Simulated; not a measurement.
Task: Mt I, 109 electrons, occupied as [Rn] 5f14 6d6 7s2 7p1 (a chosen configuration; the ground configuration is not known). All-electron calculation, Dirac Kohn-Sham, BP86, spin-unpolarised, spherical densities, finite nucleus; open shells fill j = l - 1/2 first; Fermi nuclear charge, rms radius 6.02 fm (estimated from 0.836 A^(1/3) + 0.57 fm). Program: a radial shooting solver on a logarithmic mesh with Libxc functionals. Some entries of the table are withheld. Estimate them.

orbital,occ.,eigenvalue (hartree),r(max) (bohr)
1s1/2,2,-6534.006,0.005677
2s1/2,2,-1309.807,0.03651
2p1/2,2,-1274.830,0.02424
2p3/2,4,-933.1129,0.03572
3s1/2,2,-348.0194,0.1047
3p1/2,2,-330.9616,0.09545
3p3/2,4,-248.8809,0.1177
3d3/2,4,-222.0170,0.08922
3d5/2,6,-207.5068,0.09476
4s1/2,2,-97.66292,0.2319
4p1/2,2,-89.38225,0.2262
4p3/2,4,-66.26740,0.2672
4d3/2,4,-53.31717,0.2533
4d5/2,6,-49.47522,0.2641
4f5/2,6,-32.45246,0.2168
4f7/2,8,-31.33563,0.2214
5s1/2,2,(1),0.4640
5p1/2,2,-20.84832,0.4692
5p3/2,4,-14.39174,0.5475
5d3/2,4,-9.07946,0.5689
5d5/2,6,-8.15145,0.5917
6s1/2,2,-4.16570,0.9348
6p1/2,2,-2.92054,0.9881
5f5/2,6,-1.99406,0.6492
5f7/2,8,-1.81345,0.6626
6p3/2,4,-1.68782,1.188
7s1/2,2,-0.34633,2.250
6d3/2,4,(2),1.475
6d5/2,2,(3),1.571
7p1/2,1,-0.12741,2.747
7p3/2,0,-0.04973,3.715

Result: 
(1) 5s1/2 eigenvalue (hartree): -24.48637
(2) 6d3/2 eigenvalue (hartree): -0.33598
(3) 6d5/2 eigenvalue (hartree): -0.25080

The calculation behind this took 0.29 s of wall time on one thread (processor not recorded).
